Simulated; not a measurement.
`CO[BH][ZnH]` + `C[SiH2]O` → `C[SiH2][O][ZnH]` + `BOC` at 700 K and 1 bar (cleavage of the Zn–B bond).

Computed with an electronic-structure code on PBE0-D4/def2-TZVP structures; ΔE is electronic, products minus reactants. CCSD(T)/CBS is the MP2 limit (def2-TZVPP, def2-QZVPP) plus CCSD(T) − MP2 in def2-TZVPP, frozen cores. This one scheme is used for every species. Scalar relativity is left out up to krypton. One conformer a species, not always the lowest.

```csv
species,CCSD(T)/CBS energy (Eh),H − E (kJ/mol),S (J/(mol·K))
`CO[BH][ZnH]`,-1919.39909,226.3,421.8
`C[SiH2]O`,-405.96945,239.3,390.4
`C[SiH2][O][ZnH]`,-2184.36423,245.8,476.3
`BOC`,-141.04597,216.3,339.4
```

H − E and S are ideal-gas, rigid-rotor, harmonic terms from PBE0-D4/def2-TZVP, for one conformer and one mirror image of each species. 1 Eh = 2625.50 kJ/mol, R = 8.31446 J/(mol·K).

Task: By hand: ΔE, ΔH, ΔS and ΔG.

Result: ΔE = (-2184.36423) + (-141.04597) − (-1919.39909) − (-405.96945) = -0.04166 Eh = -109.4 kJ/mol. Δ(H − E) = 245.8 + 216.3 − 226.3 − 239.3 = -3.5, so ΔH = -112.9 kJ/mol. ΔS = 476.3 + 339.4 − 421.8 − 390.4 = 3.5 J/(mol·K). ΔG = -112.9 − 700 × (3.5)/1000 = -115.4 kJ/mol.

Task: By hand: the equilibrium constant, and the temperature at which ΔG would vanish if ΔH and ΔS stayed fixed.

Result: log₁₀ K = −ΔG/(RT ln 10) = 8.6. ΔH and −TΔS have one sign here, so there is no such temperature. One of them is within its doubt of zero, so this could turn.

The number of gas molecules stays the same, so ΔS is small and ΔH decides. A doubt of 5 kJ/mol in ΔE shifts log₁₀ K by 0.4 here. Other conformers and mirror images would add mixing entropy, several J/(mol·K) or more a flexible species. Modes under 60 cm⁻¹, often nearly free rotors, make the harmonic entropy too high. These are equilibria of isolated gas molecules and say nothing of rates. Largest T1 diagnostic: 0.016 (customary marks: 0.02 for closed shells, 0.045 for open ones).

Wall times of runs on species here (8 to 10 atoms): PBE0-D4/def2-TZVPP single point (4 runs), 1 to 4.6 s each on 2 to 4 threads; CCSD(T)/def2-QZVPP single point, 12 s on one NVIDIA H100 GPU, with 2 threads; PBE0-D4/def2-TZVP relaxation (4 runs), 6 to 55 s each on 2 to 4 threads, plus one NVIDIA H100 GPU for one of the runs; PBE0-D4/def2-TZVP vibrational analysis (4 runs), 28 s to 2.3 min each on 2 to 4 threads, plus one NVIDIA H100 GPU for one of the runs. They ran on various AMD EPYC and Arm Neoverse processors (where recorded). Some hosts and some GPUs were shared, so the times are rough. The program was a development build.
